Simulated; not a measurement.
Level of theory: frozen-core CCSD(T)/cc-pVTZ // r2SCAN-D4/def2-TZVP run with an electronic-structure code.

Input:
```yaml
crystal:
  periodic: [false, false, false]
  atoms:
    - { symbol: B, position_ang: [-0.557239, -0.004843, 0.101013] }
    - { symbol: C, position_ang: [0.881067, 0.00425, -0.007004] }
    - { symbol: B, position_ang: [2.330551, 0.205215, -0.801506] }
    - { symbol: O, position_ang: [2.029212, -0.180178, 0.559961] }
    - { symbol: H, position_ang: [-1.140634, -0.991237, -0.231503] }
    - { symbol: H, position_ang: [-1.115331, 1.021013, 0.344859] }
basis:
  gaussian: { orbitals: cc-pVTZ }
correlation:
  method: ccsd_t
```

Output:

```
WARN dft: RAYON_NUM_THREADS=2 ignored (pool sized by the plan → 2); use --threads N
Functional definition: HF
874 factors; integrals over basis functions are off by at most 1.1e-3 eV
mean field evaluation 1: about -4437.7231 eV, gradient 2.4e1 eV
mean field evaluation 2: about -4437.7263 eV, gradient 2.4e1 eV
mean field evaluation 4: about -4439.7091 eV, gradient 4.8e0 eV
mean field evaluation 8: about -4439.8326 eV, gradient 1.7e-1 eV
mean field evaluation 16: about -4439.8133 eV, gradient 1.2e0 eV
mean field evaluation 32: about -4433.3968 eV, gradient 8.1e-1 eV
mean field -4439.83291793 eV, -163.1608503071 hartree, gradient 4.8e-6 eV, S^2 0.000000; 1 other end points of the search recorded, 0 dependent functions left out; unrestricted orbitals would lower it
4 core orbitals not correlated
reference -4439.83291793 eV, -163.1608503071 hartree; 9, 9 occupied and 135, 135 virtual orbitals, 874 factors
second order -15.06827688 eV of doubles, -0.00000000 eV of singles
cycle   1  -15.16149648 eV  change   -9.3e-2 eV  update   1.2e-1
cycle   2  -15.70181443 eV  change   -5.4e-1 eV  update   4.4e-2
cycle   3  -15.87346549 eV  change   -1.7e-1 eV  update   3.0e-2
cycle   4  -15.85225143 eV  change    2.1e-2 eV  update   1.0e-2
cycle   5  -15.85042772 eV  change    1.8e-3 eV  update   5.8e-3
cycle   6  -15.85359625 eV  change   -3.2e-3 eV  update   2.2e-3
cycle   7  -15.85278186 eV  change    8.1e-4 eV  update   1.3e-3
cycle   8  -15.85251384 eV  change    2.7e-4 eV  update   4.2e-4
cycle   9  -15.85277170 eV  change   -2.6e-4 eV  update   1.7e-4
cycle  10  -15.85270033 eV  change    7.1e-5 eV  update   5.6e-5
cycle  11  -15.85268776 eV  change    1.3e-5 eV  update   2.7e-5
cycle  12  -15.85270936 eV  change   -2.2e-5 eV  update   1.1e-5
cycle  13  -15.85270877 eV  change    5.9e-7 eV  update   6.7e-6
perturbative correction -0.79886438 eV, -0.0293577246 hartree
Total energy: -4456.48449108 eV, -163.7727843337 hartree
```

Cost: about 40 core-seconds (a rough figure).
